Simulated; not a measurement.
Reactions of `N#CC(N)(F)[SiH3]`.

Gas-phase electronic energies from the program, PBE0-D4/def2-TZVP geometries. CCSD(T)/CBS adds triple-zeta CCSD(T) − MP2 to the extrapolated MP2 energy (def2 sets, frozen cores). This one scheme is used for every species, atoms too. No spin–orbit coupling; open shells (•) take unrestricted orbitals. Spin–orbit coupling would lower the free atoms: a little for C, F, Si. Each species was taken in one conformer, which may not be the lowest.

(1) Order these by ΔE at CCSD(T)/CBS, lowest first. (Best estimate.)
A. `N#CC(N)(F)[SiH3]` → `CN1C=N[SiH]1F`
B. `N#CC(N)(F)[SiH3]` + `C1=CCCC1` → `N#CC1=CCCC1` + `NC(F)[SiH3]`
C. `N#CC(N)(F)[SiH3]` + H–F → `NC(F)(F)[SiH3]` + `C#N`
D. `N#CC(N)(F)[SiH3]` + H₂S → `NC(F)([SiH3])S` + `C#N`
E. `N#CC(N)(F)[SiH3]` → 2 C• + F• + 5 H• + 2 N• + Si•

Largest T1 diagnostic: 0.014, for `C#N`.

Answers

(1) A (-2.76 eV), B (-0.37 eV), D (+0.16 eV), C (+0.34 eV), E (+43.10 eV).

Wall times of runs on species here: PBE0-D4/def2-TZVP vibrational analysis (8 runs), 1.2 s to 2.7 min each. They ran on 2 to 4 threads of AMD EPYC 7R13 or Arm Neoverse V1 (where recorded), plus one NVIDIA H100 GPU for one of the runs. Some shared hosts and GPUs; development build.
